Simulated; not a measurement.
Consider the formal loss of a carbene: `C=CCCC(C)C` → `C=CCC(C)C` + `[CH2]` (triplet).

Calculated with an electronic-structure code (gas phase, PBE0-D4/def2-TZVP geometries, no zero-point term in ΔE). CCSD(T)/CBS is the MP2 limit (def2-TZVPP, def2-QZVPP) plus CCSD(T) − MP2 in def2-TZVPP, frozen cores. This one scheme is used for every species. Functionals use def2-TZVPP. B3LYP here is the variant with VWN-RPA as its local correlation; programs differ in this. Triplets are unrestricted, without spin–orbit coupling. One conformer a species, not always the lowest.

```tsv
level	ΔE (kJ/mol)
PBE0-D4	433.1
B2PLYP	426.3
PBE0	428.9
B3LYP	419.1
HF/def2-TZVPP	291.0
MP2/def2-TZVPP	437.6
MP2/def2-QZVPP	444.3
SCS-MP2/def2-QZVPP	446.4
```

(1) What does CCSD(T)/CBS give? (Best estimate.)

Largest T1 diagnostic among the species: 0.011.

## Answers

(1) The calculation gave: +437.1 kJ/mol. The listed levels differ from it by -4.0, -10.8, -8.2, -18.0, -146.1, 0.5, 7.2, 9.3 kJ/mol.

In def2-TZVPP, CCSD(T) changes the Hartree–Fock value by +134.7 kJ/mol (the triples alone add +10.8 kJ/mol) and MP2 changes it by +146.6 kJ/mol. From PBE to PBE0 (25 % exact exchange), in def2-TZVPP and without D4, ΔE moves by −7.0 kJ/mol.

CCSD(T)/CBS has its own doubt, a few kJ/mol and more with outer-core shells, so smaller differences from it don't rank the levels.

Wall-clock times of runs on species here (3 to 21 atoms): PBE0-D4/def2-TZVP vibrational analysis, 1.9 s on 2 threads; CCSD(T)/def2-TZVPP single point (3 runs), 1 to 16 s each on 2 threads, plus one NVIDIA H100 GPU for 2 of the runs. The processor was AMD EPYC 7R13. The hosts and some GPUs were shared, and the program was a development build.
